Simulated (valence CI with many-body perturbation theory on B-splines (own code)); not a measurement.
**Forbidden lines of Fl32+**

Level of theory: configuration interaction combined with many-body perturbation theory (CI+MBPT): four valence electrons over a frozen Dirac-Fock core [Xe] 4f14 5d10, a basis of 8 s, 8 p, 9 d, 9 f, 6 g, 3 h, 2 i functions for each j, with the one-electron correlation potential Σ1 (screened to all orders), the two-electron term Σ2, the three-electron term Σ3, Breit, model QED; selected single and double excitations, second order for the rest (own B-spline code, finite nucleus).

No measured spectrum was set against this ion. As an estimate, large intervals hold to a few tenths of a per cent, small ones and those within an open d or f shell to about a per cent. Core correlation moves these levels by up to 15000 cm⁻¹, and in measured spectra 5 to 20 % of such shifts remained as error; rates that hang on mixing are uncertain with them. The start configuration was taken from a lighter ion of the sequence.

Lines 1 to 50 of 120 in falling wavelength, among levels below 211800 cm⁻¹, chosen from the decays that carry over 1 % of a level's rate. Wavelengths and rates use the calculated energies. Electric multipoles are in the length gauge, E1 and E2 with the static RPA response of the core. Weak lines are less certain than strong ones. Lines between different terms over intervals too small for the method are left out, as are lines whose strength nearly cancels. Where a level lies close to another of its J and parity, the split of strength between their lines is uncertain.

Levels are named by their leading jj configuration (3d3/2^4 stands for four electrons in 3d with j = 3/2), which in mixed levels can hold well under half, so a name can repeat and another be missing. Letters in brackets count levels of one name in rising energy.

| λ vac (nm) | Upper | Lower | Type | A (s⁻¹) | Branch % |
| --- | --- | --- | --- | --- | --- |
| 3323 | (5f5/2^3 5f7/2) J=8 | (5f5/2^3 5f7/2) J=7 | M1 | 2.25e-01 | 100.0 |
| 2259 | (5f5/2^3 5f7/2) J=7 | (5f5/2^3 5f7/2) J=6 [a] | M1 | 1.33e+00 | 100.0 |
| 904.3 | (5f5/2^3 5f7/2) J=5 [c] | (5f5/2^3 5f7/2) J=4 [c] | M1 | 1.33e+01 | 1.0 |
| 837.8 | (5f5/2^3 5f7/2) J=3 [c] | (5f5/2^3 5f7/2) J=4 [c] | M1 | 2.35e+01 | 2.4 |
| 767.6 | (5f5/2^3 6s) J=5 | (5f5/2^3 6s) J=4 | M1 | 5.83e+01 | 1.5 |
| 531.3 | (5f5/2^2 5f7/2^2) J=5 [b] | (5f5/2^2 5f7/2^2) J=4 [a] | M1 | 1.06e+02 | 1.1 |
| 494.1 | (5f5/2^3 5f7/2) J=6 [a] | (5f5/2^3 5f7/2) J=5 [a] | M1 | 1.90e+02 | 99.5 |
| 484.1 | (5f5/2^3 5f7/2) J=2 [c] | (5f5/2^3 5f7/2) J=1 [b] | M1 | 1.58e+02 | 9.0 |
| 475.7 | (5f5/2^4) J=2 | (5f5/2^4) J=4 | E2 | 8.79e-03 | 100.0 |
| 458.2 | (5f5/2^3 5f7/2) J=5 [b] | (5f5/2^3 5f7/2) J=6 [a] | M1 | 2.60e+01 | 2.4 |
| 447.0 | (5f5/2^2 5f7/2^2) J=8 [b] | (5f5/2^2 5f7/2^2) J=7 [a] | M1 | 9.38e+01 | 2.7 |
| 377.9 | (5f5/2^3 5f7/2) J=4 [b] | (5f5/2^3 5f7/2) J=3 [b] | M1 | 1.86e+02 | 25.8 |
| 348.6 | (5f5/2^3 5f7/2) J=5 [c] | (5f5/2^3 5f7/2) J=4 [b] | M1 | 1.90e+02 | 14.4 |
| 344.6 | (5f5/2^3 5f7/2) J=4 [c] | (5f5/2^3 5f7/2) J=5 [b] | M1 | 8.33e+01 | 4.5 |
| 342.9 | (5f5/2^3 5f7/2) J=5 [b] | (5f5/2^3 5f7/2) J=4 [a] | M1 | 1.67e+02 | 15.4 |
| 338.2 | (5f5/2^3 5f7/2) J=3 [c] | (5f5/2^3 5f7/2) J=4 [b] | M1 | 1.49e+01 | 1.5 |
| 336.8 | (5f5/2^3 5f7/2) J=4 [b] | (5f5/2^3 5f7/2) J=3 [a] | M1 | 3.05e+01 | 4.2 |
| 304.7 | (5f5/2^3 5f7/2) J=6 [b] | (5f5/2^3 5f7/2) J=5 [b] | M1 | 5.02e+01 | 1.1 |
| 269.0 | (5f5/2^2 5f7/2^2) J=6 [b] | (5f5/2^2 5f7/2^2) J=6 [a] | M1 | 1.04e+02 | 1.7 |
| 249.5 | (5f5/2^3 5f7/2) J=5 [c] | (5f5/2^3 5f7/2) J=5 [b] | M1 | 5.70e+01 | 4.3 |
| 249.3 | (5f5/2^2 5f7/2^2) J=6 [b] | (5f5/2^3 5f7/2) J=6 [b] | M1 | 7.05e+01 | 1.2 |
| 246.6 | (5f5/2^3 5f7/2) J=4 [b] | (5f5/2^3 5f7/2) J=4 [a] | M1 | 3.26e+01 | 4.5 |
| 237.7 | (5f5/2^3 5f7/2) J=5 [b] | (5f5/2^3 5f7/2) J=5 [a] | M1 | 1.23e+02 | 11.3 |
| 230.7 | (5f5/2^2 5f7/2^2) J=2 [b] | (5f5/2^3 5f7/2) J=1 [b] | M1 | 1.26e+02 | 1.0 |
| 226.8 | (5f5/2^3 5f7/2) J=4 [c] | (5f5/2^3 5f7/2) J=3 [b] | M1 | 1.08e+03 | 58.4 |
| 218.6 | (5f5/2^4) J=0 | (5f5/2^4) J=2 | E2 | 1.91e+00 | 100.0 |
| 212.1 | (5f5/2^2 5f7/2^2) J=4 [c] | (5f5/2^3 5f7/2) J=4 [c] | M1 | 5.37e+02 | 3.7 |
| 202.6 | (5f5/2^3 5f7/2) J=2 [c] | (5f5/2^3 5f7/2) J=2 [b] | M1 | 3.79e+02 | 21.6 |
| 201.5 | (5f5/2^3 5f7/2) J=3 [c] | (5f5/2^3 5f7/2) J=2 [b] | M1 | 9.61e+01 | 9.7 |
| 199.2 | (5f5/2^3 5f7/2) J=6 [b] | (5f5/2^3 5f7/2) J=7 | M1 | 9.92e+01 | 2.3 |
| 198.8 | (5f5/2^2 5f7/2^2) J=0 [a] | (5f5/2^3 5f7/2) J=1 [b] | M1 | 5.66e+02 | 12.9 |
| 187.1 | (5f5/2^3 5f7/2) J=4 [b] | (5f5/2^3 5f7/2) J=5 [a] | M1 | 4.01e+01 | 5.6 |
| 183.0 | (5f5/2^3 5f7/2) J=6 [b] | (5f5/2^3 5f7/2) J=6 [a] | M1 | 1.36e+02 | 3.1 |
| 182.4 | (5f5/2^2 5f7/2^2) J=5 [a] | (5f5/2^3 5f7/2) J=5 [b] | M1 | 1.76e+03 | 12.2 |
| 179.4 | (5f5/2^3 5f7/2) J=2 [c] | (5f5/2^3 5f7/2) J=3 [b] | M1 | 4.23e+01 | 2.4 |
| 178.5 | (5f5/2^3 5f7/2) J=3 [c] | (5f5/2^3 5f7/2) J=3 [b] | M1 | 2.99e+02 | 30.3 |
| 178.4 | (5f5/2^2 5f7/2^2) J=4 [b] | (5f5/2^3 5f7/2) J=4 [b] | M1 | 6.95e+02 | 6.6 |
| 173.7 | (5f5/2^2 5f7/2^2) J=6 [a] | (5f5/2^3 5f7/2) J=6 [a] | M1 | 1.45e+03 | 9.9 |
| 172.0 | (5f5/2^3 5f7/2) J=2 [c] | (5f5/2^3 5f7/2) J=2 [a] | M1 | 2.16e+02 | 12.3 |
| 171.9 | (5f5/2^3 5f7/2) J=4 [c] | (5f5/2^3 5f7/2) J=4 [a] | M1 | 3.07e+02 | 16.6 |
| 171.2 | (5f5/2^3 5f7/2) J=3 [c] | (5f5/2^3 5f7/2) J=2 [a] | M1 | 4.24e+02 | 43.0 |
| 169.5 | (5f5/2^3 5f7/2) J=2 [c] | (5f5/2^3 5f7/2) J=3 [a] | M1 | 1.44e+02 | 8.2 |
| 169.4 | (5f5/2^3 5f7/2) J=1 [b] | (5f5/2^4) J=0 | M1 | 5.48e+03 | 90.5 |
| 168.8 | (5f5/2^3 5f7/2) J=3 [c] | (5f5/2^3 5f7/2) J=3 [a] | M1 | 1.57e+01 | 1.6 |
| 168.7 | (5f5/2^3 5f7/2) J=1 [a] | (5f5/2^4) J=2 | M1 | 4.26e+03 | 100.0 |
| 161.5 | (5f5/2^3 5f7/2) J=5 [c] | (5f5/2^3 5f7/2) J=6 [a] | M1 | 6.51e+01 | 4.9 |
| 157.7 | (5f5/2^2 5f7/2^2) J=7 [a] | (5f5/2^3 5f7/2) J=7 | M1 | 3.56e+03 | 36.5 |
| 157.0 | (5f5/2^3 5f7/2) J=5 [a] | (5f5/2^4) J=4 | M1 | 9.65e+03 | 100.0 |
| 155.6 | (5f5/2^2 5f7/2 6s) J=6 | (5f5/2^3 6s) J=5 | M1 | 9.50e+03 | 72.5 |
| 154.4 | (5f5/2^2 5f7/2^2) J=4 [c] | (5f5/2^3 5f7/2) J=4 [b] | M1 | 3.88e+02 | 2.6 |

Cost: the calculation behind this took 7.2 min (wall time) on one thread of Arm Neoverse V1. The host was shared, so the time is rough.
